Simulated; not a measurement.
Mn, 25 electrons, occupied as [Ar] 3d4.5 4s2 4p0.5 (fractional occupations, a model configuration).

Method: scalar-relativistic Kohn-Sham, LDA (Slater exchange, Perdew-Zunger correlation), spin-unpolarised, spherical densities, point nucleus; computed with a radial shooting solver on a logarithmic mesh with Libxc functionals.

Energy parts (eV):
| part | energy |
|---|---|
| total | -31456.784 |
| kinetic | 31788.935 |
| electron-nucleus | -75075.154 |
| Hartree | 13178.452 |
| exchange-correlation | -1349.016 |

Orbitals (lengths in bohr, moments of r in powers of bohr; <r^-3> diverges for s and p1/2):
orbital  occ.  eigenvalue (eV)   <1/r>  <r^-3>     <r^2>       <r^4>
1s          2        -6418.217   24.88       -  0.005005  0.00006441
2s          2        -746.1586   5.291       -   0.09269     0.01502
2p          6        -633.6867   5.197   417.6   0.07533     0.01157
3s          2         -88.9138   1.667       -    0.8350       1.133
3p          6         -57.9051   1.532   52.31    0.9554       1.606
3d        4.5         -10.0118   1.167   4.309     1.764       8.516
4s          2          -6.3489  0.4472       -     9.930       167.1
4p        0.5          -2.1387  0.3202   2.197     19.66       725.0

The highest occupied level is 4p at -2.139 eV. Summed over all electrons, <r^2> = 45.68 bohr^2, which gives a Langevin (diamagnetic) susceptibility term of -36.2 x 10^-6 cm^3/mol.

Cost: the calculation behind this needed 0.11 s (wall time) on one thread (processor not recorded).
